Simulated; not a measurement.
Calculated with an electronic-structure code (gas phase, PBE0-D4/def2-TZVP geometries, no zero-point term in ΔE). CCSD(T)/CBS is the MP2 limit (def2-TZVPP, def2-QZVPP) plus CCSD(T) − MP2 in def2-TZVPP, frozen cores. Functionals use def2-TZVPP. B3LYP here is the variant with VWN-RPA as its local correlation; programs differ in this. For Br outer-core shells are correlated without core-valence functions, which leaves a few kJ/mol of doubt a bond. Scalar relativity is left out up to krypton. One conformer a species, not always the lowest.

Reaction (formal exchange of groups at the Si–C bond): `OCCC[SiH3]` + `FC(Cl)Br` → `FC([SiH3])Br` + `OCCCCl`

`OCCC[SiH3]`:

```xyz
15

O    -0.239   -0.966    1.903
C    -0.534   -1.308    0.564
C     0.640   -0.908   -0.301
C     0.972    0.581   -0.232
Si   -0.390    1.746   -0.796
H    -1.009   -1.148    2.446
H    -1.444   -0.792    0.224
H    -0.710   -2.388    0.464
H     0.414   -1.201   -1.332
H     1.512   -1.494    0.010
H     1.243    0.851    0.792
H     1.851    0.792   -0.850
H    -1.556    1.747    0.128
H     0.134    3.137   -0.872
H    -0.883    1.355   -2.148
```

`FC(Cl)Br`:

Z-matrix (Å, degrees):
```
C
F 1 1.339
Br 1 1.934 2 109.3
Cl 1 1.753 2 109.8 3 -123.0
H 1 1.087 2 109.9 3 117.4
```

`FC([SiH3])Br`:

Z-matrix (Å, degrees):
```
C
Si 1 1.904
Br 1 1.953 2 108.3
F 1 1.366 2 111.5 3 120.3
H 1 1.091 2 114.6 3 -116.3
H 2 1.482 1 107.7 3 62.1
H 2 1.480 1 108.3 3 -58.5
H 2 1.486 1 108.4 3 -178.7
```

`OCCCCl`:

Z-matrix (Å, degrees):
```
C
C 1 1.511
O 1 1.413 2 107.6
H 1 1.096 2 109.7 3 121.3
H 1 1.101 2 109.5 3 -120.7
C 2 1.509 1 113.8 3 175.6
H 2 1.093 1 109.4 3 -60.7
H 2 1.096 1 108.5 3 55.8
H 3 0.959 1 108.6 2 173.5
Cl 6 1.791 2 112.4 1 64.7
H 6 1.089 2 111.2 1 -176.5
H 6 1.091 2 111.8 1 -54.7
```

```
             level  ΔE (kJ/mol)
          B3LYP-D4         -2.7
             B3LYP         -6.4
SCS-MP2/def2-TZVPP         -2.5
SCS-MP2/def2-QZVPP         -4.0
```

(1) What does CCSD(T)/CBS give? (Estimate.)

Largest T1 diagnostic among the species: 0.010.

Answers

(1) The calculation gave: -4.3 kJ/mol. The listed levels differ from it by 1.6, -2.1, 1.8, 0.3 kJ/mol.

The D4 term adds +3.6 kJ/mol with B3LYP and +2.1 kJ/mol with PBE0; it sums over pairs of atoms, weighted by their polarisabilities, and B3LYP, whose exchange is more repulsive, gets the larger term. In def2-TZVPP, CCSD(T) changes the Hartree–Fock value by +13.5 kJ/mol (the triples alone add +1.9 kJ/mol) and MP2 changes it by +16.8 kJ/mol.

CCSD(T)/CBS has its own doubt, a few kJ/mol and more with outer-core shells, so smaller differences from it don't rank the levels.

Wall-clock times of runs on species here (5 to 15 atoms): PBE0-D4/def2-TZVPP single point (4 runs), 2.6 to 3.9 s each on 2 to 4 threads; B3LYP-D4/def2-TZVPP single point (4 runs), 3.4 to 6.5 s each on 2 to 4 threads; PBE0-D4/def2-TZVP relaxation (4 runs), 18 to 27 s each on 2 to 4 threads; MP2/def2-QZVPP single point (4 runs), 14 to 39 s each on 2 to 4 threads; PBE0-D4/def2-TZVP vibrational analysis, 66 s on 2 threads; CCSD(T)/def2-TZVPP single point (4 runs), 49 s to 15 min each on 2 to 4 threads. They ran on Arm Neoverse V1 or Arm Neoverse V2 (where recorded). Some hosts were shared, and the program was a development build.
